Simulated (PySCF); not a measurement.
## Two-dimensional NMR puzzle

Compound of formula C$_{7}$H$_{9}$FOSi. Correlations simulated from computed shifts and the bond graph:

HSQC (one-bond C–H):
```
  δH     δC
7.60  135.4
7.18  123.8
7.05  113.6
6.82  119.4
5.94   86.6
```

COSY cross peaks (H two or three bonds apart, from the bond graph; peaks can be absent where the dihedral angle is near 90°):
```
  δH    δH
7.60  7.18
7.60  6.82
```

HMBC (two and three bonds, from the bond graph):
```
  δH                                δC
7.60        163.2, 146.2, 123.8, 119.4
7.18        163.2, 135.4, 119.4, 113.6
7.05  163.2, 146.2, 123.8, 119.4, 86.6
6.82  146.2, 135.4, 123.8, 113.6, 86.6
5.94               146.2, 119.4, 113.6
5.17                             163.2
```

Carbons without hydrogens: δ 163.2, 146.2.

Non-relativistic Hamiltonian, isolated molecule, one conformer, averaged over atoms made equivalent by symmetry, fast rotation or ring inversion. NMR shieldings at PBE0/pcSseg-1/GIAO; GFN2-xTB geometry; PySCF 2.14.

δ = σ(ref) − σ, references computed at the same level: 1H (31.72 ppm) and 13C (186.93 ppm) vs TMS.

Exchangeable hydrogens are left out of these lists.

Task: Assemble the structure.

Result: SMILES C1=C(CF)C=CC=C1O[SiH3].

Numbering as in the mapped SMILES `[F:1][CH2:2][c:3]1[cH:4][cH:5][cH:6][c:7]([O:8][SiH3:9])[cH:10]1`; H(Xn) means a hydrogen on atom n.

1. δC 163.2 is C7, an aromatic carbon bearing oxygen.
2. δC 146.2 is C3, a substituted aromatic carbon.
3. δC 135.4 is C5, an aromatic CH (δH 7.60).
4. δC 123.8 is C6, an aromatic CH (δH 7.18).
5. δC 119.4 is C4, an aromatic CH (δH 6.82).
6. δC 113.6 is C10, an aromatic CH (δH 7.05).
7. δC 86.6 is C2, an sp3 CH2 bonded to F, on an aromatic ring (δH 5.94).
8. HMBC from δH 7.60 reaches the proton-free carbons C7, C3.
9. HMBC from δH 7.18 reaches the proton-free carbon C7.
10. HMBC from δH 7.05 reaches the proton-free carbons C7, C3.
11. HMBC from δH 6.82 reaches the proton-free carbon C3.
12. COSY links 7.60–7.18, 7.60–6.82.

The data come from this structure; uniqueness wasn't tested.

Shifts are as computed. Against solution values, carbons near 30 ppm lie about +3 ppm off and those near 130 ppm about +5 ppm. Of 1211 compounds with measured shifts, 218 miss one by over three times the rms of a fit or turn the order of signals round; such compounds aren't used in these exercises.

Timing: the PBE0/pcSseg-1 NMR shielding run behind this (19 atoms in its input) took 43 s (wall time) on one thread of Arm Neoverse V1, with a peak memory of 1 GiB. The host was shared with other jobs.
